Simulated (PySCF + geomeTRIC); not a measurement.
Caution, from a PySCF single point (TPSSh-D3(BJ)/def2-TZVP) at this geometry: the unrestricted state is spin-contaminated.  The multiplicity is imposed and other spin states were not computed.

Level of theory: BP86-D3(BJ)/def2-SVP in PySCF + geomeTRIC. fastk is a local helper that only speeds up exchange builds. No frequencies were computed at this level.

```python
import json, numpy as np
from pyscf import gto, dft
from fastk import lowrank_exchange
atoms = """
Mo     0.183314     0.212992     0.068712
Cl    -0.934023     1.907655     0.565082
Cl    -1.361466    -1.384909    -0.448885
Cl     2.036076    -0.720633    -0.181729
"""
def scf(charge, spin, dm0=None):
    mol = gto.M(atom=atoms, basis='def2-svp', ecp={'Mo': 'def2-svp'}, charge=charge, spin=spin, verbose=3, max_memory=5040)
    mf = dft.KS(mol, xc='bp86').density_fit(auxbasis="def2-universal-jkfit")
    mf.disp = 'd3bj'
    mf.grids.level = 3
    mf.conv_tol = 1e-8
    mf.max_cycle = 120
    mf.level_shift = 0.25
    mf.kernel(dm0)
    if not mf.converged:
        mf = mf.newton().run(mf.mo_coeff, mf.mo_occ).undo_soscf()
    return mf
mf = scf(0, 1)
lowrank_exchange(mf)  # same exchange matrices as the stock routine, built faster for response steps
mo, _, stable, _ = mf.stability(return_status=True)
if not stable:
    mf.kernel(mf.make_rdm1(mo, mf.mo_occ))
del mf.get_jk
from pyscf.geomopt.geometric_solver import kernel as optimize
path = []
done, mol = optimize(mf, maxsteps=120, assert_convergence=False, callback=lambda env: path.append((env["energy"], bool(env["g_scanner"].converged))))
res = dict(converged=bool(done and path[-1][1]), energy=path[-1][0], path=[e for e, c in path], xyz=mol.atom_coords(unit="Angstrom").tolist(), nao=mol.nao)
json.dump(res, open("result.json", "w"))
```

Output:

```
SCF not converged.
converged SCF energy = -1448.66913383502  <S^2> = 0.77718412  2S+1 = 2.0270018
<class 'pyscf.df.df_jk.DFUKS'> wavefunction has an internal instability
converged SCF energy = -1448.67402034913  <S^2> = 1.4127387  2S+1 = 2.5789445
Geometry optimization cycle 1
converged SCF energy = -1448.67402036629  <S^2> = 1.412921  2S+1 = 2.5790858
cycle 1: E = -1448.67402037  dE = -1448.67  norm(grad) = 0.132863
Geometry optimization cycle 2
converged SCF energy = -1448.69824505694  <S^2> = 1.5992226  2S+1 = 2.7197225
cycle 2: E = -1448.69824506  dE = -0.0242247  norm(grad) = 0.042983
Geometry optimization cycle 3
converged SCF energy = -1448.70271674242  <S^2> = 1.6504731  2S+1 = 2.757153
cycle 3: E = -1448.70271674  dE = -0.00447169  norm(grad) = 0.0116489
Geometry optimization cycle 4
converged SCF energy = -1448.70424657422  <S^2> = 1.6784286  2S+1 = 2.7773575
cycle 4: E = -1448.70424657  dE = -0.00152983  norm(grad) = 0.00727613
Geometry optimization cycle 5
SCF not converged.
cycle 5: E = -1448.7048052  dE = -0.000558629  norm(grad) = 0.00829788
Geometry optimization cycle 6
converged SCF energy = -1448.70506824923  <S^2> = 1.6917767  2S+1 = 2.7869529
cycle 6: E = -1448.70506825  dE = -0.000263046  norm(grad) = 0.00470663
Geometry optimization cycle 7
converged SCF energy = -1448.70511406829  <S^2> = 1.6903075  2S+1 = 2.7858984
cycle 7: E = -1448.70511407  dE = -4.58191e-05  norm(grad) = 0.00115581
Geometry optimization cycle 8
converged SCF energy = -1448.70511726311  <S^2> = 1.6894237  2S+1 = 2.7852639
cycle 8: E = -1448.70511726  dE = -3.19482e-06  norm(grad) = 0.000189058
Geometry optimization cycle 9
converged SCF energy = -1448.70511690039  <S^2> = 1.6891946  2S+1 = 2.7850993
cycle 9: E = -1448.7051169  dE = 3.62722e-07  norm(grad) = 0.000486125
Geometry optimization cycle 10
converged SCF energy = -1448.7051169973  <S^2> = 1.689221  2S+1 = 2.7851183
cycle 10: E = -1448.705117  dE = -9.69121e-08  norm(grad) = 0.000442853
<class 'geometric.internal.Distance'> : 3
<class 'geometric.internal.Angle'> : 2
<class 'geometric.internal.OutOfPlane'> : 1
<class 'geometric.internal.TranslationX'> : 1
<class 'geometric.internal.TranslationY'> : 1
<class 'geometric.internal.TranslationZ'> : 1
<class 'geometric.internal.RotationA'> : 1
<class 'geometric.internal.RotationB'> : 1
<class 'geometric.internal.RotationC'> : 1
Step    0 : Gradient = 6.643e-02/7.894e-02 (rms/max) Energy = -1448.6740203663
Step    1 : Displace = 1.008e-01/1.435e-01 (rms/max) Trust = 1.000e-01 (=) Grad = 2.149e-02/3.092e-02 (rms/max) E (change) = -1448.6982450569 (-2.422e-02) Quality = 0.961
Step    2 : Displace = 6.399e-02/8.047e-02 (rms/max) Trust = 1.414e-01 (+) Grad = 5.824e-03/8.707e-03 (rms/max) E (change) = -1448.7027167424 (-4.472e-03) Quality = 1.353
Step    3 : Displace = 7.014e-02/7.557e-02 (rms/max) Trust = 2.000e-01 (+) Grad = 3.638e-03/4.996e-03 (rms/max) E (change) = -1448.7042465742 (-1.530e-03) Quality = 1.314
Step    4 : Displace = 5.313e-02/6.289e-02 (rms/max) Trust = 2.828e-01 (+) Grad = 4.149e-03/5.240e-03 (rms/max) E (change) = -1448.7048052035 (-5.586e-04) Quality = 1.421
Step    5 : Displace = 4.040e-02/5.097e-02 (rms/max) Trust = 3.000e-01 (+) Grad = 2.353e-03/2.911e-03 (rms/max) E (change) = -1448.7050682492 (-2.630e-04) Quality = 1.280
Step    6 : Displace = 9.523e-03/1.241e-02 (rms/max) Trust = 3.000e-01 (=) Grad = 5.779e-04/7.854e-04 (rms/max) E (change) = -1448.7051140683 (-4.582e-05) Quality = 1.148
Step    7 : Displace = 3.250e-03/4.013e-03 (rms/max) Trust = 3.000e-01 (=) Grad = 9.453e-05/1.086e-04 (rms/max) E (change) = -1448.7051172631 (-3.195e-06) Quality = 0.708
Step    8 : Displace = 1.348e-03/1.732e-03 (rms/max) Trust = 3.000e-01 (=) Grad = 2.431e-04/2.894e-04 (rms/max) E (change) = -1448.7051169004 (+3.627e-07) Quality = -0.255
Step    9 : Displace = 6.396e-04/8.116e-04 (rms/max) Trust = 6.738e-04 (-) Grad = 2.214e-04/2.834e-04 (rms/max) E (change) = -1448.7051169973 (-9.691e-08) Quality = 0.047
Converged! =D
```

Cost: about 14 core-minutes (a rough figure).
